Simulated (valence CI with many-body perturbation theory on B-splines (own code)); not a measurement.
Lv LXXXIV: electric-dipole lines

Calculated by valence CI with perturbative core correlation (CI+MBPT): five valence electrons over a frozen Dirac-Fock core [Ar] 3d10, a basis of 11 s, 11 p, 10 d, 8 f, 5 g, 2 h functions for each j, with the one-electron correlation potential Σ1 (screened to all orders), the two-electron term Σ2, the three-electron term Σ3, Breit, model QED; selected single and double excitations, second order for the rest, scaled by the run's own slope (own B-spline code, finite nucleus).

The last digits are not significant, and no measured levels were compared; by estimate large intervals hold to a few tenths of a per cent, small ones and those within an open d or f shell to about a per cent. Among the levels kept, up to 2300 cm⁻¹ of a level comes from second order outside the variational space, and about a tenth of that is noise between levels of different J, which matters for small intervals. The start configuration was taken from a lighter ion of the sequence.

Lines 151 to 200 of 600 in falling wavelength, among levels below 196.58 Ry, chosen from the strongest by gf and those to the six lowest levels. Wavelengths and rates use the calculated energies. Electric multipoles are in the length gauge, E1 and E2 with the static RPA response of the core. Weak lines are less certain than strong ones. Lines between different terms over intervals too small for the method are left out, as are lines whose strength nearly cancels. The highest levels of a list are the least certain.

Levels are named by their leading jj configuration (3d3/2^4 stands for four electrons in 3d with j = 3/2), which in mixed levels can hold well under half, so a name can repeat and another be missing. Letters in brackets count levels of one name in rising energy.

```csv
λ vac (nm),Upper,Lower,A (s⁻¹),S (a.u.)
3.353,(4s^2 4p1/2 4d3/2 4f7/2) J=11/2,(4s^2 4p1/2 4p3/2 4f5/2) J=9/2,5.64e+10,1.26e-02
3.283,(4s 4p1/2^2 4d3/2 4f7/2) J=11/2,(4s 4p1/2^2 4p3/2 4f5/2) J=9/2,6.34e+10,1.33e-02
3.257,(4s^2 4p1/2 4d3/2 4f7/2) J=9/2 [a],(4s^2 4p1/2 4p3/2 4f5/2) J=7/2 [a],5.72e+10,9.76e-03
3.238,(4s 4p1/2^2 4d3/2 4f7/2) J=9/2 [a],(4s 4p1/2^2 4p3/2 4f5/2) J=7/2 [a],5.00e+10,8.37e-03
3.238,(4s 4p1/2^2 4d3/2 4f7/2) J=7/2 [a],(4s 4p1/2^2 4p3/2 4f5/2) J=5/2 [a],5.83e+10,7.81e-03
3.218,(4s 4p1/2^2 4p3/2 4f7/2) J=9/2 [a],(4s 4p1/2^2 4p3/2 4d5/2) J=7/2 [b],4.71e+10,7.75e-03
3.213,(4s^2 4p1/2 4d3/2 4f7/2) J=9/2 [b],(4s^2 4p1/2 4d3/2 4d5/2) J=7/2 [b],2.07e+11,3.39e-02
3.197,(4s^2 4p1/2 4p3/2 4f7/2) J=7/2 [a],(4s^2 4p1/2 4p3/2 4d5/2) J=5/2 [b],2.21e+11,2.85e-02
3.187,(4s^2 4p1/2 4p3/2 4f7/2) J=5/2 [a],(4s^2 4p1/2 4p3/2 4d5/2) J=5/2 [b],1.52e+11,1.46e-02
3.185,(4s^2 4p1/2 4p3/2 4f7/2) J=7/2 [b],(4s^2 4p1/2 4p3/2 4d5/2) J=7/2 [b],1.59e+11,2.03e-02
3.181,(4s^2 4p1/2 4d5/2 4f7/2) J=9/2 [a],(4s^2 4p1/2 4d5/2^2) J=9/2,2.92e+11,4.63e-02
3.180,(4s^2 4p1/2 4d5/2 4f7/2) J=7/2 [a],(4s^2 4p1/2 4d5/2^2) J=7/2,3.03e+11,3.84e-02
3.177,(4s 4p1/2^2 4p3/2 4f7/2) J=7/2 [b],(4s 4p1/2^2 4p3/2 4d5/2) J=5/2 [b],4.54e+11,5.74e-02
3.173,(4s^2 4p1/2 4p3/2 4f7/2) J=9/2 [b],(4s^2 4p1/2 4p3/2 4d5/2) J=7/2 [b],4.52e+11,7.12e-02
3.165,(4s 4p1/2^2 4p3/2 4f7/2) J=3/2,(4s 4p1/2^2 4p3/2 4d5/2) J=1/2,4.81e+11,3.01e-02
3.153,(4s^2 4p1/2 4p3/2 4f7/2) J=7/2 [b],(4s^2 4p1/2 4p3/2 4d5/2) J=5/2 [b],2.79e+11,3.45e-02
3.146,(4s^2 4p1/2 4d3/2 4f7/2) J=7/2 [b],(4s^2 4p1/2 4d3/2 4d5/2) J=5/2 [b],3.53e+11,4.34e-02
3.146,(4s 4p1/2^2 4d3/2 4f7/2) J=5/2 [b],(4s 4p1/2^2 4d3/2 4d5/2) J=3/2 [b],2.12e+11,1.96e-02
3.132,(4s^2 4p1/2 4p3/2 4f7/2) J=5/2 [b],(4s^2 4p1/2 4p3/2 4d5/2) J=3/2 [b],5.38e+11,4.90e-02
3.129,(4s 4p1/2^2 4p3/2 4f7/2) J=7/2 [a],(4s 4p1/2^2 4p3/2 4d5/2) J=7/2 [a],1.78e+11,2.15e-02
3.129,(4s^2 4p1/2 4p3/2 4f7/2) J=3/2,(4s^2 4p1/2 4p3/2 4d5/2) J=1/2,5.35e+11,3.23e-02
3.127,(4s 4p1/2^2 4p3/2 4f7/2) J=9/2 [a],(4s 4p1/2^2 4p3/2 4d5/2) J=7/2 [a],4.28e+11,6.46e-02
3.121,(4s^2 4p1/2 4d5/2 4f7/2) J=5/2 [a],(4s^2 4p1/2 4d5/2^2) J=5/2,5.10e+11,4.59e-02
3.116,(4s^2 4p1/2 4p3/2 4f7/2) J=3/2,(4s^2 4p1/2 4p3/2 4d5/2) J=3/2 [b],1.64e+11,9.76e-03
3.114,(4s^2 4p1/2 4d5/2 4f7/2) J=3/2 [a],(4s^2 4p1/2 4d5/2^2) J=3/2,5.86e+11,3.49e-02
3.108,(4s 4p1/2^2 4d3/2 4f7/2) J=3/2,(4s 4p1/2^2 4d3/2 4d5/2) J=1/2,5.52e+11,3.27e-02
3.106,(4s 4p1/2^2 4d3/2 4f7/2) J=7/2 [b],(4s 4p1/2^2 4d3/2 4d5/2) J=5/2 [b],4.60e+11,5.44e-02
3.105,(4s^2 4p1/2 4d5/2 4f7/2) J=5/2 [a],(4s^2 4p1/2 4d5/2^2) J=3/2,1.14e+11,1.01e-02
3.102,(4s 4p1/2^2 4d3/2 4f7/2) J=3/2,(4s 4p1/2^2 4d3/2 4d5/2) J=3/2 [b],1.51e+11,8.91e-03
3.100,(4s^2 4p1/2 4d3/2 4f7/2) J=5/2 [b],(4s^2 4p1/2 4d3/2 4d5/2) J=3/2 [b],4.06e+11,3.58e-02
3.098,(4s 4p1/2^2 4p3/2 4f7/2) J=5/2 [a],(4s 4p1/2^2 4p3/2 4d5/2) J=3/2 [a],5.75e+11,5.06e-02
3.085,(4s 4p1/2^2 4p3/2 4f7/2) J=5/2 [b],(4s 4p1/2^2 4p3/2 4d5/2) J=3/2 [b],5.55e+11,4.83e-02
3.079,(4s^2 4p1/2 4d5/2 4f7/2) J=3/2 [b],(4s^2 4p1/2 4d5/2^2) J=1/2,7.59e+11,4.38e-02
3.075,(4s 4p1/2^2 4d5/2^2) J=5/2,(4s^2 4p1/2 4d3/2 4d5/2) J=3/2 [b],1.38e+11,1.19e-02
3.074,(4s^2 4p1/2^2 4f7/2) J=7/2,(4s^2 4p1/2^2 4d5/2) J=5/2,8.59e+11,9.85e-02
3.074,(4s^2 4p1/2 4d3/2 4f7/2) J=5/2 [a],(4s^2 4p1/2 4d3/2 4d5/2) J=3/2 [a],5.70e+11,4.90e-02
3.073,(4s^2 4p1/2 4p3/2 4f7/2) J=7/2 [a],(4s^2 4p1/2 4p3/2 4d5/2) J=5/2 [a],4.23e+11,4.84e-02
3.072,(4s^2 4p1/2 4d3/2 4f7/2) J=9/2 [a],(4s^2 4p1/2 4d3/2 4d5/2) J=9/2,1.04e+11,1.49e-02
3.070,(4s^2 4p1/2 4d5/2 4f7/2) J=1/2,(4s^2 4p1/2 4d5/2^2) J=1/2,9.81e+11,2.80e-02
3.067,(4s 4p1/2^2 4d3/2 4f7/2) J=7/2 [b],(4s 4p1/2^2 4d3/2 4d5/2) J=7/2 [b],1.33e+11,1.52e-02
3.063,(4s 4p1/2^2 4p3/2 4f7/2) J=7/2 [a],(4s 4p1/2^2 4p3/2 4d5/2) J=5/2 [a],5.66e+11,6.42e-02
3.061,(4s^2 4p1/2 4d3/2 4f7/2) J=3/2,(4s^2 4p1/2 4d3/2 4d5/2) J=1/2,6.51e+11,3.69e-02
3.061,(4s^2 4p1/2 4d3/2 4f7/2) J=7/2 [a],(4s^2 4p1/2 4d3/2 4d5/2) J=5/2 [a],5.69e+11,6.44e-02
3.061,(4s 4p1/2^2 4d3/2 4f7/2) J=5/2 [b],(4s 4p1/2^2 4p3/2 4f5/2) J=3/2 [a],2.70e+11,2.29e-02
3.058,(4s^2 4p1/2 4d5/2 4f7/2) J=5/2 [b],(4s^2 4p1/2 4d5/2^2) J=5/2,2.38e+11,2.01e-02
3.056,(4s^2 4p1/2 4d5/2 4f7/2) J=7/2 [b],(4s^2 4p1/2 4d5/2^2) J=5/2,1.14e+12,1.29e-01
3.053,(4s 4p1/2^2 4d3/2 4f7/2) J=7/2 [a],(4s 4p1/2^2 4d3/2 4d5/2) J=5/2 [a],5.87e+11,6.59e-02
3.052,(4s 4p1/2^2 4d3/2 4f7/2) J=5/2 [b],(4s 4p1/2^2 4d3/2 4d5/2) J=5/2 [b],2.58e+11,2.17e-02
3.051,(4s 4p1/2^2 4d3/2 4f7/2) J=5/2 [a],(4s 4p1/2^2 4d3/2 4d5/2) J=3/2 [a],6.27e+11,5.28e-02
3.047,(4s^2 4p1/2 4d3/2 4f7/2) J=9/2 [a],(4s^2 4p1/2 4d3/2 4d5/2) J=7/2 [a],6.01e+11,8.39e-02
```

Cost: a run of the calculation behind this needed 4 min (wall time) on one thread of Arm Neoverse V2. The host was shared with other jobs.
